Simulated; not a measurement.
Species: HGeO, charge 1, singlet. HGeO+ (SMILES [OH+]=[Ge]).
B3LYP-D3(BJ)/def2-TZVP minimum from the program:
```xyz
3

O      0.0000     0.0000    -1.2837
Ge     0.0000     0.0000     0.3913
H      0.0000     0.0000    -2.2512
```
Charge +1, spin multiplicity 1.

Total energies in cc-pVTZ, 10 correlated electrons, 15 frozen orbitals. Radicals and triplets start from unrestricted determinants; spin-orbit coupling is neglected. Cores are frozen in correlated methods (noble-gas shells, and filled d and f shells in the p block). No relativity. The T1 diagnostic of HGeO+ ([OH+]=[Ge], singlet) is 0.021 from CCSD in this basis.

```tsv
method	program	energy (Eh)	minus CCSDT(Q) (mEh)
HF	unnamed code	-2150.63876	334.80
MP2	unnamed code	-2150.95120	22.36
CCSD	unnamed code	-2150.95939	14.18
CCSD(T)	unnamed code	-2150.97239	1.18
CCSDT(Q)	unnamed code	-2150.97357	0.00
```

Rough core times of the program's runs on a shared machine: CCSD(T) under 20 s, CCSDT(Q) 90 s.
